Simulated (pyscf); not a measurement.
PySCF, gas phase, ωB97X-D3(BJ)/def2-SVP geometries. MP2 and CC: frozen core, UHF for open shells. ΔMP2 is the change of the MP2 total energy from the triple- to the quadruple-zeta basis.

Task: For `[CH3][O][AlH2]` → `[OH][CH2][AlH2]`, a concerted two-bond exchange (singlet surface; C–H, Al–O broken, Al–C, H–O formed), PBE/def2-TZVP gives ΔE‡ = 298.3 kJ/mol and ΔE = +131.8 kJ/mol (zero: the reactant's lowest minimum found). In which direction and how far do PBE0-D3(BJ)/def2-TZVP, M06-2X/def2-TZVP, CCSD(T)/def2-TZVPP + ΔMP2(QZVPP) move these?

Result: PBE0-D3(BJ): ΔE‡ = 318.7 kJ/mol, ΔE = +133.2 kJ/mol; M06-2X: ΔE‡ = 327.9 kJ/mol, ΔE = +137.8 kJ/mol; CCSD(T): ΔE‡ = 331.5 kJ/mol, ΔE = +134.5 kJ/mol. PBE's barrier lies under all of them, by 20.3 to 33.2 kJ/mol. Its reaction energy lies under all of them, by 1.4 to 6.0 kJ/mol. Low barriers are usual for a GGA, whose delocalisation error favours stretched bonds. On the reactant side the descent ends at a geometry with a nearly linear C–O–Al angle (the lowest minimum is bent), 8.9 kJ/mol over the lowest minimum found and 320.6 kJ/mol under the saddle at ωB97X-D3(BJ). What is counted as broken (Al–O) persists as a longer contact in the product, which is a single molecule. HO–CH₂–AlH₂ is closed by a dative Al–O contact. H₃C–O–AlH₂ lies 102.4 kJ/mol over its isomer H₃C–AlH–OH (electronic energy, ωB97M-D3(BJ)). HO–CH₂–AlH₂ lies 237.5 kJ/mol over its isomer H₃C–AlH–OH (electronic energy, ωB97M-D3(BJ)). This is the saddle that the search found; another between the same sides may lie lower. The CCSD(T) − MP2 part came from the unnamed code, without density fitting, on the same reference.
